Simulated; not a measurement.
Values are calculated unless marked as measured or tabulated.
All-electron atom: the americium ion Am19+ in [Xe] 4f14 5d8. Code: a radial shooting solver on a logarithmic mesh with Libxc functionals. Model: non-relativistic Kohn-Sham, TPSS, spin-polarised, spherical densities, point nucleus; open shells are filled with parallel spins first (spin-orbit coupling, left out, can overturn this in heavy ions); meta-GGA in the generalised Kohn-Sham scheme; relativity is left out, which matters for an element this heavy.

Normalised radial functions P(r) = r R(r), r in bohr:

r,5p up,5p down
0.001759,0.0065,0.0065
0.002624,0.0140,0.0140
0.003914,0.0292,0.0292
0.005886,0.0600,0.0601
0.008781,0.1158,0.1159
0.0131,0.2074,0.2076
0.01954,0.3295,0.3298
0.02916,0.4259,0.4263
0.04349,0.3554,0.3557
0.06489,-0.0259,-0.0260
0.0968,-0.5277,-0.5282
0.1444,-0.4181,-0.4182
0.2154,0.5216,0.5224
0.324,0.7111,0.7111
0.4833,-0.6944,-0.6965
0.721,-1.4431,-1.4416
1.076,-0.6566,-0.6568
1.605,-0.0787,-0.0795
2.394,-0.0016,-0.0016

5p up: eigenvalue -578.01 eV, 3 radial nodes at r = 0.0636, 0.176, 0.407 bohr, <r> = 0.713 bohr, 90 % of the charge inside 1.00 bohr. 5p down: eigenvalue -575.22 eV, 3 radial nodes at r = 0.0636, 0.176, 0.407 bohr, <r> = 0.713 bohr, 90 % of the charge inside 1.00 bohr.

Timing: the run behind this took 0.23 s of wall time on one thread (processor not recorded).
